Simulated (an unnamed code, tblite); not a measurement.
Cost and result up the ladder for `CN(C)c1ncc(-c2ncc(-c3ncc(-c4ncc(C#N)s4)s3)s2)s1` (35 atoms). The state is a singlet with charge 0. Geometry: PBE-D4/def2-SVP.

| atom | x (Å) | y (Å) | z (Å) |
| --- | --- | --- | --- |
| C1 | 3.140 | -2.070 | 6.489 |
| N2 | 2.558 | -2.284 | 5.173 |
| C3 | 2.138 | -3.619 | 4.803 |
| C4 | 2.224 | -1.213 | 4.405 |
| N5 | 2.515 | 0.045 | 4.700 |
| C6 | 2.080 | 0.885 | 3.730 |
| C7 | 1.421 | 0.311 | 2.642 |
| C8 | 0.879 | 0.985 | 1.499 |
| N9 | 0.901 | 2.301 | 1.325 |
| C10 | 0.322 | 2.658 | 0.159 |
| C11 | -0.182 | 1.621 | -0.635 |
| C12 | -0.837 | 1.748 | -1.907 |
| N13 | -1.070 | 2.905 | -2.513 |
| C14 | -1.699 | 2.729 | -3.695 |
| C15 | -1.983 | 1.408 | -4.061 |
| C16 | -2.642 | 0.970 | -5.264 |
| N17 | -3.083 | 1.795 | -6.205 |
| C18 | -3.660 | 1.121 | -7.224 |
| C19 | -3.688 | -0.273 | -7.109 |
| C20 | -4.221 | -1.219 | -8.012 |
| N21 | -4.666 | -2.002 | -8.771 |
| S22 | -2.928 | -0.741 | -5.603 |
| S23 | -1.408 | 0.333 | -2.811 |
| S24 | 0.109 | 0.095 | 0.169 |
| S25 | 1.338 | -1.432 | 2.876 |
| H26 | 3.451 | -1.013 | 6.568 |
| H27 | 2.405 | -2.289 | 7.296 |
| H28 | 4.022 | -2.729 | 6.627 |
| H29 | 2.241 | -3.766 | 3.706 |
| H30 | 1.080 | -3.829 | 5.086 |
| H31 | 2.788 | -4.360 | 5.307 |
| H32 | 2.247 | 1.969 | 3.807 |
| H33 | 0.255 | 3.713 | -0.143 |
| H34 | -1.968 | 3.586 | -4.330 |
| H35 | -4.078 | 1.661 | -8.086 |

The unnamed code on 2 threads of AMD EPYC 7R13 on a shared host and a share (18 GiB) of an NVIDIA H100 80GB HBM3; xTB runs through tblite on one thread. Times are rough, summed over both states, and most runs start from the orbitals of an earlier one. PBE0-D4/def2-TZVP serves as the yardstick here, not as an exact answer. The other state is a doublet.

The xTB rows come from tblite. Single mean-field runs in def2-TZVP are fitted with def2-universal-jkfit.

Raw xTB energies of ions are shifted by several eV.

| level | functions | vertical IE (eV) | difference from PBE0-D4/def2-TZVP (eV) |
| --- | --- | --- | --- |
| GFN1-xTB | 140 | 12.20 | 5.30 |
| PBE-D4/def2-TZVP (with forces) | 859 | 6.66 | -0.24 |
| GFN2-xTB | 130 | 11.85 | 4.95 |
| PBE0-D4/def2-TZVP (with forces) | 859 | 6.90 | 0.00 |

Estimate how long each takes.

PBE-D4/def2-TZVP (with forces) 26 s; PBE0-D4/def2-TZVP (with forces) 33 s. On shared hardware such times vary by a factor of up to 3.
